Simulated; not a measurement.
The numbers below are computed, except where a source is named.
Db3+, 102 electrons, occupied as [Rn] 5f14 6d2. Level of theory: scalar-relativistic Kohn-Sham, Wu-Cohen GGA, spin-polarised, spherical densities, point nucleus; open shells are filled with parallel spins first (spin-orbit coupling, left out, can overturn this in heavy ions) (a radial shooting solver on a logarithmic mesh with Libxc functionals).

Normalised radial functions P(r) = r R(r), r in bohr:

r         6s down  6d down
0.001874   0.1478   0.0001
0.002934   0.1654   0.0003
0.004629   0.1620   0.0009
0.007303   0.1155   0.0029
0.01152    0.0058   0.0087
0.01818   -0.1504   0.0250
0.02868   -0.2417   0.0631
0.04525   -0.0806   0.1284
0.07083    0.2702   0.1754
0.1117     0.2018   0.0768
0.1763    -0.4051  -0.1796
0.2782    -0.0505  -0.1618
0.4389     0.6489   0.2731
0.6925    -0.4779   0.2195
1.093     -1.1425  -0.4534
1.71      -0.4787  -0.7880
2.698     -0.0532  -0.5264
4.257     -0.0011  -0.1451
6.716     0.0000  -0.0113

6s down: eigenvalue -111.34 eV, 5 radial nodes at r = 0.0117, 0.0504, 0.131, 0.284, 0.600 bohr, <r> = 1.10 bohr, 90 % of the charge inside 1.56 bohr. 6d down (empty): eigenvalue -26.414 eV, 3 radial nodes at r = 0.129, 0.334, 0.816 bohr, <r> = 2.05 bohr, 90 % of the charge inside 3.05 bohr.

Cost: the run behind this took 0.73 s of wall time on one thread (processor not recorded).
